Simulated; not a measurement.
The numbers below are computed, except where a source is named.
All-electron atom: Ca2+ in [He] 2s2 2p5 3s2 3p6 4s1 (not the ground configuration).

Code: a radial shooting solver on a logarithmic mesh with Libxc functionals. Model: Dirac Kohn-Sham, XLYP, spin-unpolarised, spherical densities, finite nucleus; open shells fill j = l - 1/2 first; Fermi nuclear charge, rms radius 3.4776 fm.

Energy parts (eV):
total: -18152.277
kinetic: 18302.148
electron-nucleus: -42498.704
Hartree: 6981.057
exchange-correlation: -936.779

Orbitals (lengths in bohr, moments of r in powers of bohr; r(max) is where P^2 peaks):
orbital  occ.  eigenvalue (eV)     <r^2>      <r^4>   r(max)
1s1/2       2        -4027.034  0.007929  0.0001618  0.05026
2s1/2       2        -468.0433    0.1516    0.04043   0.2967
2p1/2       2        -394.5371    0.1247    0.03203   0.2412
2p3/2       3        -390.6493    0.1265    0.03286   0.2431
3s1/2       2         -73.7341     1.363      2.967   0.9482
3p1/2       2         -54.1632     1.558      4.142   0.9736
3p3/2       4         -53.6870     1.576      4.236   0.9790
4s1/2       1         -17.7912     10.08      150.8    2.676

The highest occupied level is 4s1/2 at -17.791 eV. The density falls to 0.001 e/bohr^3 at r = 3.98 bohr. Summed over all electrons, <r^2> = 23.17 bohr^2, which gives a Langevin (diamagnetic) susceptibility term of -18.4 x 10^-6 cm^3/mol. The electron density at the nucleus is 6202 e/bohr^3.

Run time: the run behind this took 0.11 s of wall time on one thread (processor not recorded).
